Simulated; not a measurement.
The numbers below are computed, except where a source is named.
The mean radii <r> (bohr) of the occupied orbitals of an atom or ion are listed with their occupations. Level of theory: non-relativistic Kohn-Sham, LDA (Slater exchange, Perdew-Wang correlation), spin-unpolarised, spherical densities, point nucleus (a radial shooting solver on a logarithmic mesh with Libxc functionals).

| orbital | occ. | <r> |
|---|---|---|
| 1s | 2 | 0.01374 |
| 2s | 2 | 0.05711 |
| 2p | 6 | 0.04805 |
| 3s | 2 | 0.1403 |
| 3p | 6 | 0.1324 |
| 3d | 10 | 0.1139 |
| 4s | 2 | 0.2904 |
| 4p | 6 | 0.2873 |
| 4d | 10 | 0.2785 |
| 4f | 14 | 0.2571 |
| 5s | 2 | 0.5701 |
| 5p | 6 | 0.5843 |
| 5d | 10 | 0.6191 |
| 5f | 14 | 0.7184 |
| 6s | 2 | 1.216 |
| 6p | 6 | 1.331 |
| 6d | 9 | 1.853 |
| 7s | 1 | 3.671 |

Name the element and its charge.

Answer. Z = 110, darmstadtium, charge 0: Ds in [Rn] 5f14 6d9 7s1. The 1s radius gives Z: for a bare nucleus <r> = 1.5/Z, 0.01364 bohr for Z = 110, and screening makes it slightly larger (0.01374 here). The occupations add up to 110, and the charge is Z minus that.

Cost: the calculation behind this took 0.16 s of wall time on one thread (processor not recorded).
